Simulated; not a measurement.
Consider the redistribution: `C=C[SiH](O)Cl` + `C[SiH2]S[SiH2]Cl` → `C=C[SiH](Cl)S[SiH2]Cl` + `C[SiH2]O`.

Gas-phase electronic energies from the program, PBE0-D4/def2-TZVP geometries. CCSD(T)/CBS adds triple-zeta CCSD(T) − MP2 to the extrapolated MP2 energy (def2 sets, frozen cores). This one scheme is used for every species. Functionals use def2-TZVPP. B3LYP here is the variant with VWN-RPA as its local correlation; programs differ in this. One conformer a species, not always the lowest.

| level | ΔE (kJ/mol) |
| --- | --- |
| PBE-D4 | 4.0 |
| r2SCAN-D4 | 6.8 |
| B3LYP-D4 | 2.0 |
| r2SCAN | 8.8 |
| SCS-MP2/def2-TZVPP | 5.0 |
| CCSD(T)/def2-TZVPP | 6.6 |
| MP2/def2-QZVPP | 2.2 |
| HF/CBS(def2) | 15.9 |

Question: What does CCSD(T)/CBS give? (Best estimate.)

Answer: Computed: +5.3 kJ/mol. The listed levels differ from it by -1.3, 1.5, -3.3, 3.5, -0.3, 1.3, -3.1, 10.6 kJ/mol.

Largest T1 diagnostic among the species: 0.011.

In def2-TZVPP, CCSD(T) changes the Hartree–Fock value by −9.1 kJ/mol (the triples alone add −1.9 kJ/mol) and MP2 changes it by −12.8 kJ/mol. The D4 term adds −9.8 kJ/mol with B3LYP and −6.0 kJ/mol with PBE0; it sums over pairs of atoms, weighted by their polarisabilities, and B3LYP, whose exchange is more repulsive, gets the larger term.

CCSD(T)/CBS has its own doubt, a few kJ/mol and more with outer-core shells, so smaller differences from it don't rank the levels.

Wall-clock times of runs on species here (9 to 13 atoms): PBE-D4/def2-TZVPP single point (4 runs), 1.9 to 4.2 s each on 2 to 4 threads, plus one NVIDIA H100 GPU for one of the runs; PBE0-D4/def2-TZVP vibrational analysis (2 runs), 1.9 to 2.1 min each on 2 to 4 threads. They ran on AMD EPYC 7R13 or Intel Xeon 6975P-C (where recorded). Some hosts and some GPUs were shared with other jobs. The program was a development build.
